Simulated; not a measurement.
Q: Species: Fr XXVI. Configuration: [Kr] 4d10 4f14 5d2 (not the ground configuration). Method: scalar-relativistic Kohn-Sham, LDA (Slater exchange, VWN5 correlation), spin-polarised, spherical densities, finite nucleus; open shells are filled with parallel spins first (spin-orbit coupling, left out, can overturn this in heavy ions); Fermi nuclear charge, rms radius 5.6951 fm; computed with a radial shooting solver on a logarithmic mesh with Libxc functionals. Some entries of the table are withheld. Estimate them.

orbital,occ.,eigenvalue (hartree),<r> (bohr)
1s up,1,-3745.104,0.01481
1s down,1,-3745.103,0.01481
2s up,1,-705.0963,0.06224
2s down,1,-705.0756,0.06224
2p up,3,-600.3836,0.05718
2p down,3,-600.3656,0.05718
3s up,1,-191.6528,0.1604
3s down,1,-191.6416,0.1604
3p up,3,-162.1075,0.1633
3p down,3,-162.0957,0.1633
3d up,5,-134.2023,0.1481
3d down,5,-134.1860,0.1481
4s up,1,-63.68021,0.3481
4s down,1,-63.65808,0.3480
4p up,3,-53.91387,0.3715
4p down,3,-53.88940,0.3713
4d up,5,-43.33448,0.3845
4d down,5,-43.30411,0.3841
4f up,7,-31.86253,0.3807
4f down,7,-31.82811,0.3799
5s up,0,-29.10794,0.6845
5s down,0,-28.93021,0.6821
5p up,0,-25.64243,0.7388
5p down,0,-25.43947,0.7366
5d up,2,-21.62101,0.8001
5d down,0,-21.40312,0.7986
5f up,0,-17.39807,(1)
5f down,0,-17.18149,(2)
6d up,0,-13.30587,1.323
6d down,0,-13.20480,1.333

A: 
(1) 5f up <r> (bohr): 0.8725
(2) 5f down <r> (bohr): 0.8732

Time and hardware: the run behind this took 0.26 s (wall time) on one thread (processor not recorded).
